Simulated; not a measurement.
Fe tetrafluorophthalocyanine (C32H12F4FeN8). Charge 0, multiplicity 3. Geometry PBE-D4/def2-SVP; atoms count from 1.

```xyz
57

F    -6.585   -0.397    4.201
C    -5.279   -0.381    3.885
C    -4.341   -0.522    4.934
C    -2.971   -0.511    4.654
C    -2.578   -0.358    3.315
C    -3.533   -0.219    2.282
C    -4.909   -0.227    2.545
C    -2.782   -0.082    1.040
N    -3.371    0.069   -0.135
C    -2.687    0.194   -1.260
N    -1.307    0.191   -1.413
C    -1.041    0.350   -2.768
N     0.142    0.402   -3.357
C     1.274    0.301   -2.677
N     1.422    0.134   -1.305
C     2.783    0.079   -1.040
N     3.371   -0.072    0.135
C     2.688   -0.197    1.260
N     1.307   -0.193    1.413
C     1.041   -0.351    2.768
N    -0.142   -0.402    3.358
C    -1.274   -0.303    2.678
N    -1.421   -0.136    1.305
C     2.290   -0.461    3.509
C     2.551   -0.628    4.876
C     3.898   -0.693    5.243
F     4.215   -0.853    6.540
C     4.954   -0.598    4.307
C     4.675   -0.430    2.946
C     3.328   -0.363    2.557
C     3.533    0.216   -2.282
C     4.909    0.224   -2.547
C     5.278    0.378   -3.887
F     6.585    0.394   -4.203
C     4.340    0.520   -4.935
C     2.970    0.510   -4.654
C     2.578    0.356   -3.314
C    -2.290    0.461   -3.509
C    -2.550    0.632   -4.875
C    -3.898    0.699   -5.241
F    -4.215    0.863   -6.538
C    -4.953    0.603   -4.306
C    -4.675    0.432   -2.945
C    -3.328    0.362   -2.557
H    -4.720   -0.638    5.960
H    -2.220   -0.618    5.449
H    -5.659   -0.120    1.750
H     1.747   -0.705    5.621
H     5.986   -0.659    4.680
H     5.479   -0.353    2.200
H     5.660    0.116   -1.753
H     4.718    0.636   -5.961
H     2.218    0.618   -5.449
H    -1.747    0.710   -5.621
H    -5.986    0.666   -4.679
H    -5.478    0.355   -2.199
Fe    0.000   -0.001    0.000
```

Single mean-field runs in def2-SVP are fitted with def2-universal-jkfit.

(1) Estimate the Mulliken populations of the heavy atoms from the PBE0/def2-SVP orbitals of the program.

(2) Where does the spin sit?

(3) And the Mayer bond orders between heavy atoms (over 0.3, the first 40 of 56)?

Results:

(1) 
```tsv
atom	charge (e)	spin (α − β)	d electrons
F1	-0.21	0.00	–
C2	0.29	0.01	–
C3	-0.08	-0.01	–
C4	-0.01	0.01	–
C5	0.00	-0.01	–
C6	0.01	0.01	–
C7	-0.09	-0.01	–
C8	0.16	-0.02	–
N9	-0.12	0.00	–
C10	0.16	-0.02	–
N11	-0.45	-0.04	–
C12	0.17	0.02	–
N13	-0.12	-0.01	–
C14	0.17	0.02	–
N15	-0.45	-0.04	–
C16	0.16	-0.02	–
N17	-0.12	0.00	–
C18	0.16	-0.02	–
N19	-0.45	-0.04	–
C20	0.17	0.03	–
N21	-0.12	-0.01	–
C22	0.17	0.02	–
N23	-0.45	-0.04	–
C24	0.00	-0.02	–
C25	-0.08	0.01	–
C26	0.29	-0.01	–
F27	-0.21	0.00	–
C28	-0.08	0.01	–
C29	-0.02	-0.01	–
C30	0.00	0.02	–
C31	0.01	0.01	–
C32	-0.09	-0.01	–
C33	0.29	0.01	–
F34	-0.21	0.00	–
C35	-0.08	-0.01	–
C36	-0.01	0.01	–
C37	0.00	-0.01	–
C38	0.00	-0.02	–
C39	-0.08	0.01	–
C40	0.29	-0.01	–
F41	-0.21	0.00	–
C42	-0.08	0.01	–
C43	-0.02	-0.01	–
C44	0.00	0.02	–
Fe57	0.85	2.16	6.37
```
Mulliken values depend strongly on the basis.

(2) Summed by element: F 0.00, C 0.02, N -0.19, H 0.00, Fe 2.16, of 2 unpaired in all. Largest on single atoms: Fe57 2.16, N19 -0.04, N11 -0.04.

(3) N11–Fe57 0.56 (1.93 Å); N15–Fe57 0.56 (1.93 Å); N19–Fe57 0.56 (1.93 Å); N23–Fe57 0.56 (1.93 Å); F1–C2 1.04 (1.34 Å); C2–C3 1.32 (1.41 Å); C2–C7 1.36 (1.40 Å); C3–C4 1.39 (1.40 Å); C4–C5 1.34 (1.40 Å); C5–C6 1.34 (1.41 Å); C5–C22 1.06 (1.45 Å); C6–C7 1.31 (1.40 Å); C6–C8 1.05 (1.46 Å); C8–N9 1.57 (1.32 Å); C8–N23 1.21 (1.39 Å); N9–C10 1.57 (1.32 Å); C10–N11 1.21 (1.39 Å); C10–C44 1.05 (1.46 Å); N11–C12 1.21 (1.39 Å); C12–N13 1.57 (1.32 Å); C12–C38 1.05 (1.46 Å); N13–C14 1.57 (1.32 Å); C14–N15 1.21 (1.39 Å); C14–C37 1.06 (1.45 Å); N15–C16 1.21 (1.39 Å); C16–N17 1.57 (1.32 Å); C16–C31 1.05 (1.46 Å); N17–C18 1.57 (1.32 Å); C18–N19 1.21 (1.39 Å); C18–C30 1.05 (1.46 Å); N19–C20 1.21 (1.39 Å); C20–N21 1.57 (1.32 Å); C20–C24 1.05 (1.46 Å); N21–C22 1.57 (1.32 Å); C22–N23 1.21 (1.39 Å); C24–C25 1.31 (1.40 Å); C24–C30 1.34 (1.41 Å); C25–C26 1.36 (1.40 Å); C26–F27 1.04 (1.34 Å); C26–C28 1.32 (1.41 Å).
